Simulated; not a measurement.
Task: These are the eigenvalues of the occupied orbitals of an atom or ion with whole-number occupations (eV). Calculated with a radial shooting solver on a logarithmic mesh with Libxc functionals: non-relativistic Kohn-Sham, LB94 model potential, spin-polarised, spherical densities, point nucleus.

1s down: -143137.5
1s up: -143137.5
2s up: -25720.41
2s down: -25720.35
2p up: -25034.68
2p down: -25034.64
3s up: -6872.932
3s down: -6872.910
3p up: -6521.863
3p down: -6521.830
3d up: -5862.827
3d down: -5862.757
4s up: -1913.996
4s down: -1913.956
4p up: -1741.412
4p down: -1741.364
4d up: -1416.499
4d down: -1416.440
4f up: -959.0040
4f down: -958.9510
5s up: -453.8272
5s down: -453.6683
5p up: -379.7556
5p down: -379.6179
5d up: -245.6051
5d down: -245.5250
5f down: -76.3606
5f up: -76.3164
6s down: -73.3602
6s up: -73.2531
6p up: -49.7348
6p down: -49.6722
6d up: -14.5605
6d down: -13.9667
7s up: -9.0438
7s down: -8.1031

Which element is it, and in what charge state? The configuration may be excited. Open shells, if any, are filled with parallel spins first.

Result: Z = 109, meitnerium, charge 0: Mt in [Rn] 5f14 6d7 7s2. The list shows which subshells hold electrons but not how many an open one holds; the 1s level, -5260.2 hartree, gives Z - s = 102.6 by -(Z - s)^2/2, which with screening narrows Z to a few neighbours, and the depths of the outer levels then fix element, charge and occupations together.

Cost: the run behind this took 2.7 s of wall time on one thread (processor not recorded).
